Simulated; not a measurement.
Results of a calculation; reference values are marked as such.
Species: Gd+. Configuration: [Xe] 4f7 5d0.75 6s1 7s0.25 (fractional occupations, a model configuration). Level of theory: Dirac Kohn-Sham, HCTH/407, spin-unpolarised, spherical densities, finite nucleus; open shells fill j = l - 1/2 first; Fermi nuclear charge, rms radius 5.1569 fm (a radial shooting solver on a logarithmic mesh with Libxc functionals).

Normalised radial functions P(r) = r R(r) (large component), r in bohr:

```
   r/bohr * 4f7/2 (the largest magnitude, 1.09, reaches the edge; | marks zero)
 0.004069 *
 0.005649 *
 0.007842 *
  0.01089 *
  0.01523 *
  0.02115 *
  0.02936 *
  0.04075 *
  0.05657 |*
  0.07853 | *
   0.1099 |    *
   0.1525 |          *
   0.2118 |                     *
    0.294 |                                   *
   0.4081 |                                                *
   0.5665 |                                                      *
   0.7927 |                                                *
      1.1 |                                    *
    1.528 |                      *
    2.121 |          *
    2.944 |    *
    4.119 |*
    5.719 *
    7.939 *
    11.02 *
     15.3 *
    21.24 *
```

4f7/2: eigenvalue -16.803 eV, 0 radial nodes, <r> = 0.860 bohr, 90 % of the charge inside 1.47 bohr.

The calculation behind this needed 0.22 s of wall time on one thread (processor not recorded).
